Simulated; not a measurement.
Pt, configuration [Xe] 4f14 5d9 6s1 (the NIST ground configuration).

Method: scalar-relativistic Kohn-Sham, BLYP, spin-polarised, spherical densities, point nucleus; open shells are filled with parallel spins first (spin-orbit coupling, left out, can overturn this in heavy ions); computed with a radial shooting solver on a logarithmic mesh with Libxc functionals.

Energy parts (hartree):
total: -18414.5311
kinetic: 20543.6393
electron-nucleus: -45765.0534
Hartree: 7162.0476
exchange-correlation: -355.1646

Orbitals (lengths in bohr, moments of r in powers of bohr):
| orbital | occ. | eigenvalue (hartree) | <r^4> |
|---|---|---|---|
| 1s up | 1 | -2882.869 | 4.512e-07 |
| 1s down | 1 | -2882.868 | 4.512e-07 |
| 2s up | 1 | -506.4386 | 0.00006650 |
| 2s down | 1 | -506.4361 | 0.00006650 |
| 2p up | 3 | -438.8539 | 0.00005363 |
| 2p down | 3 | -438.8519 | 0.00005363 |
| 3s up | 1 | -118.9475 | 0.002413 |
| 3s down | 1 | -118.9463 | 0.002413 |
| 3p up | 3 | -99.27156 | 0.002641 |
| 3p down | 3 | -99.27033 | 0.002641 |
| 3d up | 5 | -77.95071 | 0.002031 |
| 3d down | 5 | -77.94884 | 0.002031 |
| 4s up | 1 | -25.54820 | 0.05461 |
| 4s down | 1 | -25.54548 | 0.05461 |
| 4p up | 3 | -19.09702 | 0.07305 |
| 4p down | 3 | -19.09437 | 0.07303 |
| 4d up | 5 | -11.26871 | 0.1023 |
| 4d down | 5 | -11.26563 | 0.1023 |
| 4f up | 7 | -2.57112 | 0.2229 |
| 4f down | 7 | -2.56677 | 0.2214 |
| 5s up | 1 | -3.74699 | 1.515 |
| 5s down | 1 | -3.73039 | 1.506 |
| 5p up | 3 | -2.06335 | 2.933 |
| 5p down | 3 | -2.04236 | 2.907 |
| 5d up | 5 | -0.23351 | 26.87 |
| 5d down | 4 | -0.20456 | 28.24 |
| 6s up | 1 | -0.21961 | 159.4 |
| 6s down | 0 | -0.19184 | 184.9 |

The highest occupied level is 5d down at -5.566 eV. Summed over all electrons, <r^2> = 61.56 bohr^2, which gives a Langevin (diamagnetic) susceptibility term of -48.8 x 10^-6 cm^3/mol.

The calculation behind this needed 0.31 s on one thread (processor not recorded).
